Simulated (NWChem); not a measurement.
```csv
,SMILES,formula,geometry optimised at
A,C#CC[SiH2]Cl,C3H5ClSi,PBE0/def2-SVP
B,C=C[C@H](C)F,C4H7F,PBE0/def2-SVP
C,C[Si@@H](F)[SiH3],CH7FSi2,PBE0/def2-SVP
D,C[Si@@H](Cl)C#C,C3H5ClSi,PBE0/def2-SVP
```

**Question.** Rank by solvation free energy in water, lowest first, as NWChem gives it at PBE0/def2-SVP with SMD on gas-phase geometries. Flexible species stand in one conformer each, which need not be the lowest.

**Answer.** A (-0.9 kcal/mol), B (0.1 kcal/mol), D (0.8 kcal/mol), C (1.7 kcal/mol)
